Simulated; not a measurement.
Question: Method: scalar-relativistic Kohn-Sham, LDA (Slater exchange, VWN5 correlation), spin-polarised, spherical densities, finite nucleus; open shells are filled with parallel spins first (spin-orbit coupling, left out, can overturn this in heavy ions); Fermi nuclear charge, rms radius of each element as measured or else 0.836 A^(1/3) + 0.57 fm; computed with a radial shooting solver on a logarithmic mesh with Libxc functionals. Response by self-consistent Sternheimer equations with the Hartree and adiabatic LDA kernel, the relativistic mass of each level held fixed and spin-orbit coupling left out. For heavy and open-shell atoms this level of theory can miss by tens of per cent. Estimate the static dipole polarisabilities of Bh2+ ([Rn] 5f14 6d4 7s1) and Bh+ ([Rn] 5f14 6d4 7s2) and the C6 coefficients of the three pairs.

Answer: alpha = 19.39 and 31.19 bohr^3; C6 = 167.6 (Bh2+-Bh2+), 236.0 (Bh2+-Bh+), 337.0 (Bh+-Bh+) hartree bohr^6.

Of two timed runs behind this, the shorter needed 4.1 s of wall time and the longer 4.4 s, on one thread (processor not recorded).
